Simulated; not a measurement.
The numbers below are computed, except where a source is named.
Neutral americium, 95 electrons, occupied as [Rn] 5f7 7s2. Code: a radial shooting solver on a logarithmic mesh with Libxc functionals. Model: scalar-relativistic Kohn-Sham, PBEsol, spin-unpolarised, spherical densities, finite nucleus; Fermi nuclear charge, rms radius 5.9048 fm.

Normalised radial functions P(r) = r R(r), r in bohr:

```
   r/bohr * 5p (the largest magnitude, 1.39, reaches the edge; | marks zero)
 0.002251                             *
 0.003638                             |*
  0.00588                             | *
 0.009579                             |   *
  0.01548                             |     *
  0.02502                             |       *
  0.04075                             |     *
  0.06586                          *  |
   0.1064                  *          |
    0.172                             | *
   0.2802                             |               *
   0.4528                 *           |
   0.7318  *                          |
    1.192                    *        |
    1.927                            *|
    3.114                             *
    5.032                             *
    8.197                             *
    13.25                             *
```

5p: eigenvalue -232.73 eV, 3 radial nodes at r = 0.0572, 0.163, 0.385 bohr, <r> = 0.706 bohr, 90 % of the charge inside 1.00 bohr.

Run time: the calculation behind this needed 0.21 s of wall time on one thread (processor not recorded).
